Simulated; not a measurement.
The numbers below are computed, except where a source is named.
Spin polarisation of the 5f12 shell in neutral fermium. Start: [Rn] 5f(up 6, down 6) 7s2; electrons of 5f are moved from spin down to spin up, other shells keep equal spins. Code: a radial shooting solver on a logarithmic mesh with Libxc functionals. Model: scalar-relativistic Kohn-Sham, r2SCAN, spin-polarised, spherical densities, finite nucleus; meta-GGA in the generalised Kohn-Sham scheme; Fermi nuclear charge, rms radius of each element as measured or else 0.836 A^(1/3) + 0.57 fm.

[
 {"moment (Bohr magnetons)": "0", "E - E(0) (eV)": "0.000", "e(5f up) (eV)": "-5.132", "e(5f down) (eV)": "-5.132", "7s down minus up (eV)": "0.000", "6p down minus up (eV)": "0.000", "6s down minus up (eV)": "0.000"},
 {"moment (Bohr magnetons)": "0.5", "E - E(0) (eV)": "-0.049", "e(5f up) (eV)": "-5.324", "e(5f down) (eV)": "-4.935", "7s down minus up (eV)": "0.020", "6p down minus up (eV)": "0.198", "6s down minus up (eV)": "0.323"},
 {"moment (Bohr magnetons)": "1", "E - E(0) (eV)": "-0.194", "e(5f up) (eV)": "-5.510", "e(5f down) (eV)": "-4.733", "7s down minus up (eV)": "0.041", "6p down minus up (eV)": "0.395", "6s down minus up (eV)": "0.646"},
 {"moment (Bohr magnetons)": "1.5", "E - E(0) (eV)": "-0.437", "e(5f up) (eV)": "-5.692", "e(5f down) (eV)": "-4.526", "7s down minus up (eV)": "0.061", "6p down minus up (eV)": "0.593", "6s down minus up (eV)": "0.969"},
 {"moment (Bohr magnetons)": "2", "E - E(0) (eV)": "-0.778", "e(5f up) (eV)": "-5.869", "e(5f down) (eV)": "-4.314", "7s down minus up (eV)": "0.082", "6p down minus up (eV)": "0.791", "6s down minus up (eV)": "1.292"}
]

At moment 2 the spin-polarisation energy is -0.778 eV and the 5f exchange splitting 1.555 eV, that is 0.778 eV per Bohr magneton; E = -I m^2/4 would give I = 0.778 eV.

Timing: 5 timed runs behind this took 0.42 to 0.62 s of wall time each (median 0.44 s), on one thread (processor not recorded).
